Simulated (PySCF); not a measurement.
Mean polarisability (bohr³) of eight halogen compounds: PBE beside r2SCAN, computed with PySCF for isolated molecules in the bases named; differences from unrounded values. The eight are the first of their class met in an unordered collection, after screening for sound electronic states; none was chosen by its value. Each molecule has one DFT geometry for both levels.

```csv
molecule,basis,r2SCAN,PBE,difference
"3-fluoro-4-methyl-2H-oxete (C4H5FO), SMILES CC1=C(F)CO1",def2-TZVP,50.8,51.8,1.0
"(Z)-1-chloropent-1-ene (C₅H₉Cl), SMILES CCC/C=C\Cl",def2-TZVP,76.2,77.5,1.3
"C₄H₂ClF, SMILES Cl/C(C#C)=C/F",def2-TZVP,60.3,61.3,1.0
"2-bromopropane (C₃H₇Br), SMILES CC(C)Br",def2-TZVP,58.6,59.9,1.3
"C4H2BrF, SMILES C#C/C(F)=C\Br",def2-TZVP,68.0,69.2,1.2
"C3H2BrF, SMILES FC(=C=C)Br",def2-TZVP,59.3,60.3,1.0
"(E)-2-bromo-1-fluoroprop-1-ene (C3H4BrF), SMILES C/C(Br)=C\F",def2-TZVP,56.7,57.9,1.2
"C₅H₅F, SMILES C#C[C@H](F)C=C",def2-TZVP,58.1,59.0,0.9
```

PBE lies below r2SCAN in 0 and above it in 8 of the eight; the mean signed difference is 1.1 and the largest 1.3 bohr³.
